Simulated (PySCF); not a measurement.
PySCF input file for HO4S, SMILES S([O])(O)(=O)=O, multiplicity 2, B3LYP/def2-TZVP. Coordinates come from a r2SCAN-D4/def2-SVP optimisation. The isomer is the one that the SMILES or the coordinates give; other isomers of the formula were not compared. Other conformers were not sampled.

```python
import numpy as np
from pyscf import gto, scf, dft, lo
from pyscf.data import radii
from pyscf.prop.polarizability import uks as pol

mol = gto.M(
    atom='''
    O     0.53490725   -0.77819455   -1.16160211
    S    -0.09235637   -0.06881508    0.00000000
    O     0.53490724   -0.77819457    1.16160211
    O    -1.53152606    0.07171319   -0.00000001
    O     0.46636506    1.44464985    0.00000000
    H     1.44047394    1.42124997    0.00000001
    ''',
    basis='def2-TZVP',
    charge=0,
    spin=1,
    max_memory=1600,
    verbose=4,
)
mf = dft.UKS(mol, xc='b3lyp').density_fit(auxbasis='def2-universal-jkfit')
mf.grids.level = 3
mf.conv_tol = 1e-10
mf.max_cycle = 100
mf.kernel()
fine, coarse = mf.grids, dft.Grids(mol).set(level=1).build(with_non0tab=True)
for _ in range(3):  # follow internal instabilities
    mf.grids = coarse
    mo, _, stable, _ = mf.stability(return_status=True, nroots=4)
    mf.grids = fine
    if stable:
        break
    mf.kernel(mf.make_rdm1(mo, mf.mo_occ))
mf.analyze()

dm = mf.make_rdm1()
dma, dmb = (dm[0], dm[1]) if dm.ndim == 3 else (dm / 2, dm / 2)
S, Zs, sl = mol.intor('int1e_ovlp'), mol.atom_charges(), mol.aoslice_by_atom()[:, 2:]
def atom_sum(d, blocks=sl):
    return np.array([d[p0:p1].sum() for p0, p1 in blocks])
pop = {'Mulliken': (atom_sum(np.diag(dma @ S)), atom_sum(np.diag(dmb @ S)))}
for name, c in (('lowdin', lo.orth_ao(mol, 'lowdin', pre_orth_ao=None)), ('meta_lowdin', lo.orth_ao(mol, 'meta_lowdin'))):
    c = S @ c
    pop[name] = (atom_sum(np.diag(c.T @ dma @ c)), atom_sum(np.diag(c.T @ dmb @ c)))

for name, (a, b) in pop.items():
    print(name, 'charges', (Zs - a - b).round(4), 'spin', (a - b).round(4))
PS, RS = (dma + dmb) @ S, (dma - dmb) @ S
mayer = np.array([[(PS[a:b, c:d] * PS[c:d, a:b].T + RS[a:b, c:d] * RS[c:d, a:b].T).sum() for c, d in sl] for a, b in sl])
c = S @ lo.orth_ao(mol, 'lowdin', pre_orth_ao=None)
wa, wb = c.T @ dma @ c, c.T @ dmb @ c
wiberg = np.array([[2 * (wa[a:b, e:f]**2 + wb[a:b, e:f]**2).sum() for e, f in sl] for a, b in sl])
for i in range(mol.natm):
    for j in range(i):
        if max(mayer[i, j], wiberg[i, j]) > 0.1:
            print(f'bond order {mol.atom_symbol(j)}{j + 1}-{mol.atom_symbol(i)}{i + 1}: Mayer {mayer[i, j]:.3f}, Wiberg (Lowdin) {wiberg[i, j]:.3f}')
# multipoles about the centre of nuclear charge
Zn = np.array([gto.charge(mol.atom_pure_symbol(i)) for i in range(mol.natm)])
O = Zn @ mol.atom_coords() / Zn.sum()
R = mol.atom_coords() - O
with mol.with_common_orig(O):
    r, rr = mol.intor('int1e_r'), mol.intor('int1e_rr').reshape(3, 3, mol.nao, mol.nao)
dip = (Zs @ R - np.einsum('xij,ij->x', r, dma + dmb)) * 2.541746473
q2 = np.einsum('a,ax,ay->xy', Zs, R, R) - np.einsum('xyij,ij->xy', rr, dma + dmb)
quad = (1.5 * q2 - 0.5 * np.trace(q2) * np.eye(3)) * 1.3450342
print('dipole / D', dip.round(4), 'traceless quadrupole (Buckingham) / D A', quad.round(4))
# charges fitted to the electrostatic potential on shells of 1.4 to 2.0 van der Waals radii
rv = radii.VDW[Zn]
leb = dft.LebedevGrid.MakeAngularGrid(50)[:, :3]
pts = np.vstack([p for s in (1.4, 1.6, 1.8, 2.0) for i in range(mol.natm) for p in [mol.atom_coord(i) + s * rv[i] * leb]
                 for p in [p[(np.linalg.norm(p[:, None] - mol.atom_coords(), axis=2) >= s * rv - 1e-6).all(1)]]])
A = 1 / np.linalg.norm(pts[:, None] - mol.atom_coords(), axis=2)
V = A @ Zs - np.hstack([np.einsum('gij,ij->g', mol.intor('int1e_grids', grids=p), dma + dmb) for p in np.array_split(pts, 40)])
n = mol.natm
esp = np.linalg.solve(np.block([[A.T @ A, np.ones((n, 1))], [np.ones((1, n)), np.zeros((1, 1))]]), np.r_[A.T @ V, mol.charge])[:n]
print('ESP charges', esp.round(4))
p = pol.Polarizability(mf)
p.max_cycle_cphf = 60
try:
    alpha = p.polarizability()
except RuntimeError as err:
    print('polarisability failed:', err)
```

It prints:

```
[...]
spin_pop of  2 O 4px      -0.00011
spin_pop of  2 O 4py      -0.00013
spin_pop of  2 O 4pz      -0.00014
spin_pop of  2 O 3dxy      0.00004
spin_pop of  2 O 3dyz     -0.00013
spin_pop of  2 O 3dz^2     0.00013
spin_pop of  2 O 3dxz     -0.00020
spin_pop of  2 O 3dx2-y2   -0.00005
spin_pop of  2 O 4dxy     -0.00003
spin_pop of  2 O 4dyz     -0.00001
spin_pop of  2 O 4dz^2    -0.00008
spin_pop of  2 O 4dxz     -0.00001
spin_pop of  2 O 4dx2-y2   -0.00001
spin_pop of  2 O 4f-3      0.00002
spin_pop of  2 O 4f-2     -0.00006
spin_pop of  2 O 4f-1     -0.00002
spin_pop of  2 O 4f+0     -0.00003
spin_pop of  2 O 4f+1     -0.00004
spin_pop of  2 O 4f+2     -0.00006
spin_pop of  2 O 4f+3      0.00002
spin_pop of  3 O 1s       -0.00000
spin_pop of  3 O 2s       -0.00009
spin_pop of  3 O 3s       -0.00038
spin_pop of  3 O 4s       -0.00023
spin_pop of  3 O 5s       -0.00003
spin_pop of  3 O 2px      -0.00268
spin_pop of  3 O 2py       0.00061
spin_pop of  3 O 2pz       0.12678
spin_pop of  3 O 3px       0.00001
spin_pop of  3 O 3py      -0.00019
spin_pop of  3 O 3pz      -0.00028
spin_pop of  3 O 4px      -0.00043
spin_pop of  3 O 4py      -0.00002
spin_pop of  3 O 4pz      -0.00002
spin_pop of  3 O 3dxy     -0.00007
spin_pop of  3 O 3dyz     -0.00001
spin_pop of  3 O 3dz^2    -0.00019
spin_pop of  3 O 3dxz     -0.00011
spin_pop of  3 O 3dx2-y2   -0.00011
spin_pop of  3 O 4dxy     -0.00003
spin_pop of  3 O 4dyz     -0.00000
spin_pop of  3 O 4dz^2    -0.00003
spin_pop of  3 O 4dxz     -0.00005
spin_pop of  3 O 4dx2-y2   -0.00001
spin_pop of  3 O 4f-3     -0.00001
spin_pop of  3 O 4f-2     -0.00000
spin_pop of  3 O 4f-1     -0.00001
spin_pop of  3 O 4f+0     -0.00002
spin_pop of  3 O 4f+1     -0.00005
spin_pop of  3 O 4f+2     -0.00000
spin_pop of  3 O 4f+3     -0.00001
spin_pop of  4 O 1s       -0.00000
spin_pop of  4 O 2s       -0.00083
spin_pop of  4 O 3s       -0.00007
spin_pop of  4 O 4s       -0.00005
spin_pop of  4 O 5s       -0.00001
spin_pop of  4 O 2px      -0.00104
spin_pop of  4 O 2py      -0.00423
spin_pop of  4 O 2pz       0.00395
spin_pop of  4 O 3px      -0.00020
spin_pop of  4 O 3py      -0.00004
spin_pop of  4 O 3pz      -0.00013
spin_pop of  4 O 4px      -0.00003
spin_pop of  4 O 4py      -0.00008
spin_pop of  4 O 4pz      -0.00000
spin_pop of  4 O 3dxy     -0.00003
spin_pop of  4 O 3dyz     -0.00004
spin_pop of  4 O 3dz^2    -0.00006
spin_pop of  4 O 3dxz     -0.00002
spin_pop of  4 O 3dx2-y2   -0.00002
spin_pop of  4 O 4dxy     -0.00001
spin_pop of  4 O 4dyz     -0.00002
spin_pop of  4 O 4dz^2    -0.00002
spin_pop of  4 O 4dxz     -0.00001
spin_pop of  4 O 4dx2-y2   -0.00001
spin_pop of  4 O 4f-3     -0.00000
spin_pop of  4 O 4f-2     -0.00000
spin_pop of  4 O 4f-1     -0.00001
spin_pop of  4 O 4f+0     -0.00000
spin_pop of  4 O 4f+1     -0.00000
spin_pop of  4 O 4f+2     -0.00000
spin_pop of  4 O 4f+3     -0.00000
spin_pop of  5 H 1s       -0.00005
spin_pop of  5 H 2s       -0.00005
spin_pop of  5 H 3s       -0.00002
spin_pop of  5 H 2px      -0.00000
spin_pop of  5 H 2py      -0.00001
spin_pop of  5 H 2pz      -0.00000
 ** Mulliken Spin Density (per atom)  **
spin density of  0 O =      0.48022
spin density of  1 S =     -0.07961
spin density of  2 O =      0.48022
spin density of  3 O =      0.12233
spin density of  4 O =     -0.00302
spin density of  5 H =     -0.00014
 ** Mulliken pop alpha/beta on meta-lowdin orthogonal AOs **
 ** Mulliken pop       alpha | beta **
pop of  0 O 1s        0.99997 | 0.99998
pop of  0 O 2s        0.91696 | 0.91343
pop of  0 O 3s        0.00353 | 0.00407
pop of  0 O 4s        0.00106 | 0.00124
pop of  0 O 5s        0.00009 | 0.00011
pop of  0 O 2px       0.88650 | 0.73862
pop of  0 O 2py       0.87157 | 0.78988
pop of  0 O 2pz       0.83314 | 0.58368
pop of  0 O 3px       0.00179 | 0.00214
pop of  0 O 3py       0.00159 | 0.00180
pop of  0 O 3pz       0.00145 | 0.00156
pop of  0 O 4px       0.00044 | 0.00056
pop of  0 O 4py       0.00056 | 0.00070
pop of  0 O 4pz       0.00107 | 0.00120
pop of  0 O 3dxy      0.00177 | 0.00173
pop of  0 O 3dyz      0.00389 | 0.00402
pop of  0 O 3dz^2     0.00349 | 0.00336
pop of  0 O 3dxz      0.00342 | 0.00362
pop of  0 O 3dx2-y2    0.00148 | 0.00153
pop of  0 O 4dxy      0.00022 | 0.00025
pop of  0 O 4dyz      0.00045 | 0.00047
pop of  0 O 4dz^2     0.00048 | 0.00055
pop of  0 O 4dxz      0.00040 | 0.00042
pop of  0 O 4dx2-y2    0.00024 | 0.00026
pop of  0 O 4f-3      0.00006 | 0.00005
pop of  0 O 4f-2      0.00020 | 0.00026
pop of  0 O 4f-1      0.00021 | 0.00023
pop of  0 O 4f+0      0.00016 | 0.00019
pop of  0 O 4f+1      0.00017 | 0.00021
pop of  0 O 4f+2      0.00012 | 0.00018
pop of  0 O 4f+3      0.00007 | 0.00005
pop of  1 S 1s        0.99999 | 0.99999
pop of  1 S 2s        0.99982 | 0.99982
pop of  1 S 3s        0.50704 | 0.51302
pop of  1 S 4s        0.00788 | 0.00800
pop of  1 S 5s        0.00018 | 0.00019
pop of  1 S 2px       0.99994 | 0.99994
pop of  1 S 2py       0.99994 | 0.99994
pop of  1 S 2pz       0.99994 | 0.99994
pop of  1 S 3px       0.39450 | 0.41540
pop of  1 S 3py       0.40732 | 0.42261
pop of  1 S 3pz       0.40292 | 0.42499
pop of  1 S 4px       0.01133 | 0.01159
pop of  1 S 4py       0.01034 | 0.01049
pop of  1 S 4pz       0.01204 | 0.01266
pop of  1 S 5px       0.00363 | 0.00386
pop of  1 S 5py       0.00253 | 0.00260
pop of  1 S 5pz       0.00332 | 0.00344
pop of  1 S 6px       0.00033 | 0.00034
pop of  1 S 6py       0.00014 | 0.00014
pop of  1 S 6pz       0.00024 | 0.00021
pop of  1 S 3dxy      0.02125 | 0.02314
pop of  1 S 3dyz      0.01581 | 0.01687
pop of  1 S 3dz^2     0.01575 | 0.02298
pop of  1 S 3dxz      0.02157 | 0.02487
pop of  1 S 3dx2-y2    0.01487 | 0.01592
pop of  1 S 4dxy      0.00347 | 0.00346
pop of  1 S 4dyz      0.00329 | 0.00335
pop of  1 S 4dz^2     0.00341 | 0.00366
pop of  1 S 4dxz      0.00423 | 0.00436
pop of  1 S 4dx2-y2    0.00429 | 0.00439
pop of  1 S 4f-3      0.00114 | 0.00121
pop of  1 S 4f-2      0.00057 | 0.00045
pop of  1 S 4f-1      0.00060 | 0.00058
pop of  1 S 4f+0      0.00136 | 0.00015
pop of  1 S 4f+1      0.00056 | 0.00056
pop of  1 S 4f+2      0.00140 | 0.00136
pop of  1 S 4f+3      0.00073 | 0.00079
pop of  2 O 1s        0.99997 | 0.99998
pop of  2 O 2s        0.91696 | 0.91343
pop of  2 O 3s        0.00353 | 0.00407
pop of  2 O 4s        0.00106 | 0.00124
pop of  2 O 5s        0.00009 | 0.00011
pop of  2 O 2px       0.88650 | 0.73862
pop of  2 O 2py       0.87157 | 0.78988
pop of  2 O 2pz       0.83314 | 0.58368
pop of  2 O 3px       0.00179 | 0.00214
pop of  2 O 3py       0.00159 | 0.00180
pop of  2 O 3pz       0.00145 | 0.00156
pop of  2 O 4px       0.00044 | 0.00056
pop of  2 O 4py       0.00056 | 0.00070
pop of  2 O 4pz       0.00107 | 0.00120
pop of  2 O 3dxy      0.00177 | 0.00173
pop of  2 O 3dyz      0.00389 | 0.00402
pop of  2 O 3dz^2     0.00349 | 0.00336
pop of  2 O 3dxz      0.00342 | 0.00362
pop of  2 O 3dx2-y2    0.00148 | 0.00153
pop of  2 O 4dxy      0.00022 | 0.00025
pop of  2 O 4dyz      0.00045 | 0.00047
pop of  2 O 4dz^2     0.00048 | 0.00055
pop of  2 O 4dxz      0.00040 | 0.00042
pop of  2 O 4dx2-y2    0.00024 | 0.00026
pop of  2 O 4f-3      0.00006 | 0.00005
pop of  2 O 4f-2      0.00020 | 0.00026
pop of  2 O 4f-1      0.00021 | 0.00023
pop of  2 O 4f+0      0.00016 | 0.00019
pop of  2 O 4f+1      0.00017 | 0.00021
pop of  2 O 4f+2      0.00012 | 0.00018
pop of  2 O 4f+3      0.00007 | 0.00005
pop of  3 O 1s        0.99997 | 0.99997
pop of  3 O 2s        0.89918 | 0.89927
pop of  3 O 3s        0.00396 | 0.00434
pop of  3 O 4s        0.00112 | 0.00135
pop of  3 O 5s        0.00008 | 0.00011
pop of  3 O 2px       0.72279 | 0.72547
pop of  3 O 2py       0.87764 | 0.87703
pop of  3 O 2pz       0.88168 | 0.75490
pop of  3 O 3px       0.00100 | 0.00099
pop of  3 O 3py       0.00226 | 0.00245
pop of  3 O 3pz       0.00201 | 0.00229
pop of  3 O 4px       0.00156 | 0.00198
pop of  3 O 4py       0.00030 | 0.00032
pop of  3 O 4pz       0.00024 | 0.00025
pop of  3 O 3dxy      0.00434 | 0.00441
pop of  3 O 3dyz      0.00014 | 0.00015
pop of  3 O 3dz^2     0.00194 | 0.00214
pop of  3 O 3dxz      0.00417 | 0.00428
pop of  3 O 3dx2-y2    0.00560 | 0.00571
pop of  3 O 4dxy      0.00056 | 0.00060
pop of  3 O 4dyz      0.00005 | 0.00006
pop of  3 O 4dz^2     0.00021 | 0.00025
pop of  3 O 4dxz      0.00055 | 0.00060
pop of  3 O 4dx2-y2    0.00054 | 0.00055
pop of  3 O 4f-3      0.00033 | 0.00033
pop of  3 O 4f-2      0.00003 | 0.00003
pop of  3 O 4f-1      0.00002 | 0.00003
pop of  3 O 4f+0      0.00010 | 0.00012
pop of  3 O 4f+1      0.00021 | 0.00026
pop of  3 O 4f+2      0.00019 | 0.00020
pop of  3 O 4f+3      0.00038 | 0.00039
pop of  4 O 1s        0.99997 | 0.99997
pop of  4 O 2s        0.85021 | 0.85104
pop of  4 O 3s        0.00277 | 0.00283
pop of  4 O 4s        0.00092 | 0.00097
pop of  4 O 5s        0.00010 | 0.00010
pop of  4 O 2px       0.72926 | 0.73030
pop of  4 O 2py       0.76873 | 0.77297
pop of  4 O 2pz       0.94954 | 0.94559
pop of  4 O 3px       0.00330 | 0.00349
pop of  4 O 3py       0.00178 | 0.00182
pop of  4 O 3pz       0.00221 | 0.00234
pop of  4 O 4px       0.00040 | 0.00043
pop of  4 O 4py       0.00150 | 0.00158
pop of  4 O 4pz       0.00019 | 0.00019
pop of  4 O 3dxy      0.00215 | 0.00217
pop of  4 O 3dyz      0.00209 | 0.00213
pop of  4 O 3dz^2     0.00227 | 0.00234
pop of  4 O 3dxz      0.00021 | 0.00023
pop of  4 O 3dx2-y2    0.00394 | 0.00396
pop of  4 O 4dxy      0.00032 | 0.00034
pop of  4 O 4dyz      0.00035 | 0.00037
pop of  4 O 4dz^2     0.00030 | 0.00032
pop of  4 O 4dxz      0.00003 | 0.00003
pop of  4 O 4dx2-y2    0.00038 | 0.00039
pop of  4 O 4f-3      0.00008 | 0.00008
pop of  4 O 4f-2      0.00004 | 0.00004
pop of  4 O 4f-1      0.00016 | 0.00017
pop of  4 O 4f+0      0.00013 | 0.00013
pop of  4 O 4f+1      0.00017 | 0.00018
pop of  4 O 4f+2      0.00003 | 0.00003
pop of  4 O 4f+3      0.00028 | 0.00028
pop of  5 H 1s        0.30250 | 0.30255
pop of  5 H 2s        0.00486 | 0.00491
pop of  5 H 3s        0.00324 | 0.00326
pop of  5 H 2px       0.00043 | 0.00043
pop of  5 H 2py       0.00057 | 0.00059
pop of  5 H 2pz       0.00069 | 0.00069
In total            25.00000 | 24.00000
 [note: PySCF takes these on meta-Lowdin orbitals]
 ** Mulliken atomic charges   ( Nelec_alpha | Nelec_beta ) **
charge of  0O =     -0.59287  (     4.53655      4.05633 )
charge of  1S =      2.16507  (     6.87766      6.95727 )
charge of  2O =     -0.59288  (     4.53655      4.05633 )
charge of  3O =     -0.70397  (     4.41315      4.29082 )
charge of  4O =     -0.65061  (     4.32380      4.32682 )
charge of  5H =      0.37527  (     0.31230      0.31244 )
Dipole moment(X, Y, Z, Debye):  2.35434,  1.39905, -0.00003
Mulliken charges [-0.2754  0.9258 -0.2754 -0.3455 -0.3743  0.3449] spin [ 4.950e-01 -1.245e-01  4.950e-01  1.346e-01 -0.000e+00 -2.000e-04]
lowdin charges [-0.1398  0.4487 -0.1398 -0.202  -0.1538  0.1868] spin [ 0.464  -0.0468  0.464   0.1212 -0.0018 -0.0005]
meta_lowdin charges [-0.5929  2.1651 -0.5929 -0.704  -0.6506  0.3753] spin [ 4.802e-01 -7.960e-02  4.802e-01  1.223e-01 -3.000e-03 -1.000e-04]
bond order O1-S2: Mayer 1.544, Wiberg (Lowdin) 2.040
bond order O1-O3: Mayer 0.274, Wiberg (Lowdin) 0.362
bond order S2-O3: Mayer 1.544, Wiberg (Lowdin) 2.040
bond order O1-O4: Mayer 0.086, Wiberg (Lowdin) 0.165
bond order S2-O4: Mayer 1.937, Wiberg (Lowdin) 2.390
bond order O3-O4: Mayer 0.086, Wiberg (Lowdin) 0.165
bond order O1-O5: Mayer 0.032, Wiberg (Lowdin) 0.105
bond order S2-O5: Mayer 1.113, Wiberg (Lowdin) 1.485
bond order O3-O5: Mayer 0.032, Wiberg (Lowdin) 0.105
bond order O4-O5: Mayer 0.020, Wiberg (Lowdin) 0.115
bond order O5-H6: Mayer 0.853, Wiberg (Lowdin) 1.022
dipole / D [ 2.3543  1.3991 -0.    ] traceless quadrupole (Buckingham) / D A [[ 1.9689  5.8312 -0.    ]
 [ 5.8312 -0.1404  0.    ]
 [-0.      0.     -1.8284]]
ESP charges [-0.293   0.9627 -0.293  -0.33   -0.4659  0.4192]
Isotropic polarizability 36.7461473062
Polarizability anisotropy 9.42273457796
```

The run converged.
